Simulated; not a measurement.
The numbers below are computed, except where a source is named.
Species: U2+. Configuration: [Rn] 5f4. Code: a radial shooting solver on a logarithmic mesh with Libxc functionals. Model: scalar-relativistic Kohn-Sham, BLYP, spin-unpolarised, spherical densities, point nucleus.

Radial electron density D(r) = 4 pi r^2 rho(r):

r (bohr),D(r) (e/bohr)
0.001531,37.93
0.002058,53.21
0.002767,72.15
0.00372,93.46
0.004961,113.5
0.00667,128.5
0.008968,132.8
0.01206,125.8
0.01621,117.0
0.02179,123.9
0.0293,153.1
0.03908,179.3
0.05255,169.5
0.07065,143.9
0.09498,158.5
0.1277,171.2
0.1717,124.0
0.2308,109.9
0.3079,123.8
0.4139,77.88
0.5565,42.78
0.7482,35.81
1.006,21.40
1.352,12.25
1.818,7.348
2.425,2.886
3.261,0.6016
4.384,0.07159
5.894,0.005386

D(r) has 4 maxima, at r = 0.00855, 0.0423, 0.118, 0.291 bohr, and minima at 0.0173, 0.0747, 0.210 bohr, inside which lie 1.84, 10.83, 30.21 electrons.

Cost: the calculation behind this took 0.1 s of wall time on one thread (processor not recorded).
